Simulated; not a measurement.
Consider the substitution at a C–C bond: `C=C([SiH3])C(=O)S` + `O=C[SeH]` → `O=C[Se]C(=O)S` + `C=C[SiH3]`.

Computed with an electronic-structure code on PBE0-D4/def2-TZVP structures; ΔE is electronic, products minus reactants. CCSD(T)/CBS adds triple-zeta CCSD(T) − MP2 to the extrapolated MP2 energy (def2 sets, frozen cores). Functionals use def2-TZVPP. B3LYP here is the variant with VWN-RPA as its local correlation; programs differ in this. For Se outer-core shells are correlated without core-valence functions, which leaves a few kJ/mol of doubt a bond. Scalar relativity is left out up to krypton. One conformer a species, not always the lowest.

`C=C([SiH3])C(=O)S`:

```xyz
12

C    -0.488   -1.106   -0.846
C    -0.067   -0.129   -0.044
Si   -1.017    1.483    0.167
C     1.091   -0.262    0.876
O     1.136    0.370    1.901
S     2.452   -1.343    0.485
H    -1.375   -0.986   -1.459
H     0.009   -2.071   -0.902
H    -0.092    2.637    0.053
H    -1.720    1.521    1.472
H    -2.016    1.529   -0.933
H     2.087   -1.643   -0.769
```

`O=C[SeH]`:

Cartesian coordinates in Å:
```
O -1.234 1.009 0.789
C -0.570 0.197 0.230
Se 1.316 0.427 -0.096
H -0.961 -0.762 -0.155
H 1.448 -0.871 -0.769
```

`O=C[Se]C(=O)S`:

```xyz
8

O    -2.147    0.997   -1.391
C    -1.164    0.506   -0.940
Se   -1.202   -0.588    0.664
C     0.710   -1.005    0.825
O     1.064   -2.095    1.138
S     1.885    0.291    0.522
H    -0.158    0.586   -1.390
H     1.012    1.308    0.572
```

`C=C[SiH3]`:

```xyz
9

C    -0.456    0.427   -1.412
C    -0.018    0.705   -0.188
Si    0.333   -0.601    1.087
H    -0.634   -0.595   -1.736
H    -0.656    1.203   -2.146
H     0.140    1.750    0.075
H     1.757   -0.552    1.519
H     0.042   -1.938    0.503
H    -0.509   -0.400    2.298
```

(1) Is it downhill or uphill in electronic energy at CCSD(T)/CBS, and by how much? (An estimate is asked.)

(2) What do these levels give: B3LYP, HF/def2-TZVPP, MP2/def2-TZVPP, MP2/def2-QZVPP, SCS-MP2/def2-QZVPP, CCSD/CBS(def2)? (Estimate.)

Largest T1 diagnostic among the species: 0.017.

Answers

(1) The calculation gave: Uphill: ΔE = +23.8 kJ/mol.

(2) The program gave: B3LYP 18.1, HF/def2-TZVPP 37.5, MP2/def2-TZVPP 22.9, MP2/def2-QZVPP 22.0, SCS-MP2/def2-QZVPP 22.8, CCSD/CBS(def2) 26.9 kJ/mol.

In def2-TZVPP, CCSD(T) changes the Hartree–Fock value by −12.2 kJ/mol (the triples alone add −3.1 kJ/mol) and MP2 changes it by −14.6 kJ/mol. From PBE to PBE0 (25 % exact exchange), in def2-TZVPP and without D4, ΔE moves by +8.7 kJ/mol.

Wall-clock times of runs on species here (5 to 12 atoms): PBE0-D4/def2-TZVPP single point (4 runs), 1.9 to 6 s each; MP2/def2-QZVPP single point (4 runs), 12 to 46 s each; PBE0-D4/def2-TZVP relaxation (4 runs), 13 s to 1.7 min each; PBE0-D4/def2-TZVP vibrational analysis (3 runs), 65 s to 3.6 min each; CCSD(T)/def2-TZVPP single point (4 runs), 19 s to 6.2 min each. They ran on 2 to 4 threads of Arm Neoverse N1 or Arm Neoverse V2 (where recorded). Some hosts were shared, so the times are rough. The program was a development build.
